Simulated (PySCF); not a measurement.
Results of a calculation; reference values are marked as such.
# CH7GeSi

CH7GeSi is a small molecule (built as: Ge site whose three back bonds go to CH2SiH3, H, H), neutral, doublet. The structure, one conformer, was relaxed in the gas phase by PBE0-D3(BJ)/def2-SVP. No frequency run checks that it is a minimum.

SMILES: [SiH3][CH2][GeH2]

```xyz
10

Ge    0.173   -1.075    1.561
C     0.393    0.602    0.564
Si   -0.239    0.490   -1.208
H    -1.323   -1.464    1.645
H     0.970   -2.218    0.884
H    -0.146    1.402    1.095
H     1.462    0.870    0.556
H    -0.049    1.790   -1.928
H    -1.696    0.154   -1.215
H     0.498   -0.576   -1.953
```
Atoms count from 1 in this order.

EPR values by unrestricted B3LYP, IGLO-III on C Si, def2-TZVP-core on Ge, pcH-1 on H (-core: s and p functions uncontracted, three tight s functions added).

Q: Predict g and the largest hyperfine couplings. Where does the spin sit?

A: g = 2.0018, 2.0155, 2.0176. The spin sits on Ge1 (86 %, bonded to 1 C + 2 H) by Mulliken populations.
```json
{"atom": "Ge1", "isotope": "73Ge", "isotropic (MHz)": "-206.1", "dipolar, principal values (MHz)": "-65.4, 32.6, 32.8"}
{"atom": "H5", "isotope": "1H", "isotropic (MHz)": "73.3", "dipolar, principal values (MHz)": "-7.9, 1.9, 6.0"}
{"atom": "H4", "isotope": "1H", "isotropic (MHz)": "73.3", "dipolar, principal values (MHz)": "-7.9, 1.9, 6.0"}
{"atom": "Si3", "isotope": "29Si", "isotropic (MHz)": "-60.0", "dipolar, principal values (MHz)": "-7.7, 3.0, 4.7"}
{"atom": "H8", "isotope": "1H", "isotropic (MHz)": "37.1", "dipolar, principal values (MHz)": "-1.1, -0.5, 1.6"}
{"atom": "C2", "isotope": "13C", "isotropic (MHz)": "15.3", "dipolar, principal values (MHz)": "-6.0, -6.0, 12.0"}
```

Q: How do the isotropic couplings move with BHandHLYP?

A: Ge1 -206.1 to -224.6 MHz, H5 73.3 to 72.1 MHz, H4 73.3 to 72.0 MHz, Si3 -60.0 to -54.5 MHz.

Hyperfine couplings lack scalar relativity, which matters from Cu on.

Two timed runs behind this (inputs of 10 atoms) took 2.3 min of wall time each, on one thread of Arm Neoverse N1. The hosts were shared, so the times are rough.
